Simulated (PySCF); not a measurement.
# One molecule, a ladder of functionals, a line

Molecule: `[GeH3][NH][Ge@H]([F])[Cl]`, ClFGe₂H₅N.

Numbering as in the mapped SMILES `[F:1][Ge@H:2]([Cl:3])[NH:4][GeH3:5]`. Hydrogens are named by the atom that carries them.

GIAO shieldings (ppm, equivalent atoms averaged) in PySCF 2.14 on the PBE0-D3(BJ)/def2-SVP geometry, basis pcSseg-1, gas phase, non-relativistic:

```csv
functional,exact exchange (%),σ(F1),σ(Ge2),σ(Ge5),σ(Cl3)
BLYP,0,263.4,1195.8,1400.8,850.5
BP86,0,265.5,1200.6,1410.7,858.2
PBE,0,265.8,1209.7,1417.7,862.2
B3LYP,20,291.5,1251.6,1447.9,884.0
PBE0,25,300.0,1280.8,1475.7,902.2
BHandHLYP,50,324.8,1340.7,1518.9,926.8
HF,100,366.5,1489.4,1633.1,987.7
```

(1) Fit each shielding as a line in the percentage of exact exchange.

(2) What does the line predict for mPW1PW91 (25 %), and what does the run give?

## Answers

(1) σ(F1) = 268.1 + 1.03 x (rms 4.3 ppm); σ(Ge2) = 1201.4 + 2.87 x (rms 5.7 ppm); σ(Ge5) = 1410.0 + 2.23 x (rms 6.5 ppm); σ(Cl3) = 859.3 + 1.31 x (rms 5.4 ppm). The functionals also differ in their semilocal parts, which the line can't hold; Hartree–Fock has no correlation at all.

(2) σ(F1): 293.9 predicted, 300.7 computed; σ(Ge2): 1273.2 predicted, 1275.6 computed; σ(Ge5): 1465.8 predicted, 1468.5 computed; σ(Cl3): 892.0 predicted, 900.2 computed ppm.

Timing: 8 timed runs behind this (inputs of 10 atoms) took 12 to 25 s of wall time each (median 21 s), on one thread of Arm Neoverse V1. For example: HF/pcSseg-1 NMR shielding, 12 s; BHandHLYP/pcSseg-1 NMR shielding, 20 s; PBE/pcSseg-1 NMR shielding, 25 s; BP86/pcSseg-1 NMR shielding, 25 s. The times give a sense of scale, and aren't a controlled comparison. The hosts were shared, so the times are rough.
